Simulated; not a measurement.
Basis-set extrapolation for C2H9BSi2 (`CBC1[SiH2][SiH2]1`) (PBE0-D4/def2-TZVP geometry, frozen core, the Gaussian-basis code of the program). Multiplicity 1, RHF reference.

```
                      def2-TZVPP   def2-QZVPP
                 HF  -683.546475  -683.568941
    MP2 correlation    -0.695002    -0.740634
CCSD(T) correlation    -0.792624      not run
```

Energies in hartree. Use E(X) = E(∞) + A·exp(−7.88·√X) for Hartree–Fock and E(X) = E(∞) + B·X^(−2.97) for correlation, with X = 3 and 4, and add CCSD(T) minus MP2 of the smaller set to the MP2 limit.

Problem. What is the CCSD(T) energy at the basis-set limit?

Solution. HF limit: -683.568941 + (-0.022466) × 0.13774 = -683.57204. MP2 limit: -0.740634 + (-0.045632) × 0.74074 = -0.77444. Higher-order term: -0.792624 − (-0.695002) = -0.09762. Total: -684.44410 hartree, 275.7 kJ/mol below CCSD(T)/def2-TZVPP.

Wall-clock times of runs on this molecule (14 atoms): PBE0-D4/def2-TZVPP single point, 3.9 s; CCSD(T)/def2-TZVPP single point, 12 min. They ran on 4 threads of Arm Neoverse V2. The hosts were shared, so the times are rough. The program was a development build.
